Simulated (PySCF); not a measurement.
## Bond energies at r²SCAN/def2-TZVPP beside a composite method

PySCF, lowest determinants of a PBE0 search. The composite is CCSD(T) extrapolated to the basis-set limit from two correlation-consistent sets, with core-valence (CV) and scalar-relativistic (SR) terms as its label shows; it has no spin–orbit coupling and nothing beyond (T).

```
species  state (unpaired electrons)  De r²SCAN (eV)  De composite (eV)              composite  dissociates to
   CaBr               doublet (σ ↑)            4.21               3.60        CCSD(T)/CBS(DT)         Ca + Br
    SeF               doublet (π ↑)            3.52               3.44     CCSD(T)/CBS(TQ)+CV          Se + F
     BH      singlet (closed shell)            3.44               3.69  CCSD(T)/CBS(TQ)+CV+SR           B + H
    BBr      singlet (closed shell)            4.63               4.58     CCSD(T)/CBS(TQ)+CV          B + Br
    AtO               doublet (π ↑)            2.47               2.22        CCSD(T)/CBS(TQ)          At + O
    Si2              triplet (π ↑↑)            3.38               3.30  CCSD(T)/CBS(TQ)+CV+SR         Si + Si
    GeF               doublet (π ↑)            5.38               5.29        CCSD(T)/CBS(DT)          Ge + F
    CdF               doublet (σ ↑)            2.63               2.54        CCSD(T)/CBS(DT)          Cd + F
```

Q: Does r²SCAN bind more or less than the composite, by how much on average, and where is the difference largest?

A: r²SCAN/def2-TZVPP binds more on average, method and basis taken together: the mean signed difference is +0.12 eV and the mean absolute one 0.19 eV; it is largest for CaBr (+0.61 eV).

The molecules are drawn from runs that passed checks on state, spin purity and fit, so the hardest cases are missing and the errors look smaller than over all diatomics.

Correlated steps freeze the inner cores (1 to 19 orbitals); shallow outer-core shells are correlated. Spin–orbit coupling is left out, which matters for elements this heavy, above all for dissociation energies. Where the molecule has an RHF reference, its open-shell atoms are computed with UHF. The CCSD T1 diagnostic is raised in AtO, a sign that a single reference may not be enough there. States were picked by a PBE0 search and need not be the measured ground states.
